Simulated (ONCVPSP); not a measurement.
What one change does to a pseudopotential (curium (Cm), ONCV)

* Element: curium (Cm)
* Generator: ONCVPSP 4.0.1
* Type: optimised norm-conserving Vanderbilt (ONCV)
* Functional: PBE
* Relativity: scalar-relativistic
* Frozen core: [Xe] 4f14 5d10 5f7
* Valence charge: 11
* Reference configuration: 6s2 6p6 6d1 7s2
* Partial waves: 6s+7s: rc 2.45 bohr, ncon 4, nbas 8, qcut 5.4 1/bohr, 3 projectors, debl 0.3 Ha; 6p: rc 2.00 bohr, ncon 3, nbas 6, qcut 5.9 1/bohr, 2 projectors, debl 2.9 Ha; 6d: rc 3.55 bohr, ncon 4, nbas 9, qcut 4.5 1/bohr, 2 projectors, debl 1 Ha
* Local potential: polynomial inside 1.35 bohr (lpopt 5, dvloc0 0 Ha)
* Core correction: Teter function fitted to the true core (icmod 2), fcfact 0.5

All-electron outer shells of the reference configuration (PBE, scalar-relativistic, ld1.x):

| shell | level (eV) | outermost node (bohr) | outermost maximum (bohr) |
| --- | --- | --- | --- |
| 6s | -56.05 | 0.72 | 1.23 |
| 6p | -25.95 | 0.82 | 1.49 |
| 5f | -6.80 | 0.40 | 0.91 |
| 7s | -4.53 | 1.60 | 3.23 |
| 6d | -2.01 | 0.98 | 2.25 |

Change: all radii but the core radius scaled by about 0.79 (s 1.92, p 1.58, d 2.80 bohr); local potential polynomial inside 1.06 bohr (lpopt 5, dvloc0 0 Ha).

Cutoffs: the cutoffs (Ha) at which the residual kinetic energy of the hardest occupied pseudo-wave falls to 1 and 0.1 mHa per electron; they do not see the model core or the augmentation charge, which bear on the density cutoff. Errors are all-electron minus pseudo energies relative to the spin-unpolarised reference configuration.

Problem. Predict the effect on cutoff, ghosts and configuration errors.

Solution. The potential gets harder (13 Ha and 16 Ha → 16 Ha and 36 Ha); a bound ghost appears in p, s, which as a rule spoils a file; the lowest positive-energy flag moves from s at 18.1 eV to d at 36.1 eV; of the 3 tests that both files solve, the error grows in 2 and shrinks in 1 by more than 15 % and 0.3 meV (median size 2.2 → 4.2 meV). A smaller radius makes the pseudo-wave follow the all-electron one further in, where it bends more sharply, so more plane waves are needed.

```tsv
quantity	base	changed
cutoff, loose	13 Ha	16 Ha
cutoff, tight	16 Ha	36 Ha
loose cutoff by channel	s 9.0 Ha, p 13 Ha, d 5.6 Ha	s 13 Ha, p 16 Ha, d 5.8 Ha
bound ghosts	none	s, p
GHOST(+) flags under 300 eV	s at 18.1 eV, p at 105.9 eV, d at 123.0 eV	d at 36.1 eV
tests with a reliable result	3 of 4	3 of 4
error for 6s2 6p6 6d1 7s1, meV [ΔE 7.14 eV]	-2.2	-1.1
error for 6s2 6p6 6d1 7s0, meV [ΔE 19.97 eV]	-3.0	+4.2
error for 6s2 6p6 6d2 7s0, meV [ΔE 9.30 eV]	+1.3	+6.9
rms error of d²Exc/dni dnj with the model core, mHa	0.78	0.76
```

 A true bound ghost makes a file unfit for plane-wave use even where its test errors are small: the radial tests pick states by their node count and pass the ghost by.

Run times: two timed runs behind this took 4.5 s of wall time each, on one thread (processor not recorded).
